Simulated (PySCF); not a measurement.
Calculation: B3LYP-D3(BJ)/def2-TZVP // r2SCAN-D4/def2-SVP (PySCF). Gas-phase values, no solvent. One relaxed conformer stands for a flexible species; it need not be the lowest. B3LYP has the VWN-RPA correlation part, as in Gaussian. 

Reference species: [Hf(OCH3)3(Cl)] (neutral, multiplicity 1).

| Quantity | Value |
|---|---|
| HOMO–LUMO gap | 7.49 eV |
| mean distance from the central atom to its bonded neighbours | 2.043 Å |
| charge on the central atom (Mulliken) | 1.44 e |
| coordination number | 4 |

Changed species: [Hf(OCH3)3(F)] (Y = F; the reference has Y = Cl).

Question: What does the change do to the HOMO–LUMO gap, mean distance from the central atom to its bonded neighbours, charge on the central atom (Mulliken) and coordination number?

Answer: the HOMO–LUMO gap falls by 0.16 eV, to 7.33 eV; the mean distance from the central atom to its bonded neighbours decreases by 0.109 Å, to 1.934 Å; the charge on the central atom (Mulliken) rises by 0.11 e, to 1.55 e; the coordination number is nearly the same.
